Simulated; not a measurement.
Values are calculated unless marked as measured or tabulated.
Spin polarisation of the 6d1 shell in Ac. Start: [Rn] 6d(up 0.5, down 0.5) 7s2; electrons of 6d are moved from spin down to spin up, other shells keep equal spins. Code: a radial shooting solver on a logarithmic mesh with Libxc functionals. Model: scalar-relativistic Kohn-Sham, SCAN, spin-polarised, spherical densities, finite nucleus; meta-GGA in the generalised Kohn-Sham scheme; Fermi nuclear charge, rms radius of each element as measured or else 0.836 A^(1/3) + 0.57 fm.

\begin{tabular}{lrrrrr}
moment (Bohr magnetons) & E - E(0) (eV) & e(6d up) (eV) & e(6d down) (eV) & 7s down minus up (eV) & 6p down minus up (eV) \\ \hline
0 & 0.000 & -2.195 & -2.195 & 0.000 & 0.000 \\
0.25 & -0.022 & -2.318 & -2.010 & 0.078 & -0.010 \\
0.5 & -0.073 & -2.395 & -1.869 & 0.250 & -0.002 \\
0.75 & -0.149 & -2.464 & -1.754 & 0.446 & 0.013 \\
\end{tabular}

At moment 0.75 the spin-polarisation energy is -0.149 eV and the 6d exchange splitting 0.710 eV, that is 0.947 eV per Bohr magneton; E = -I m^2/4 would give I = 1.062 eV.

Cost: 5 timed runs behind this needed 0.36 to 0.61 s of wall time each (median 0.5 s), on one thread (processor not recorded).
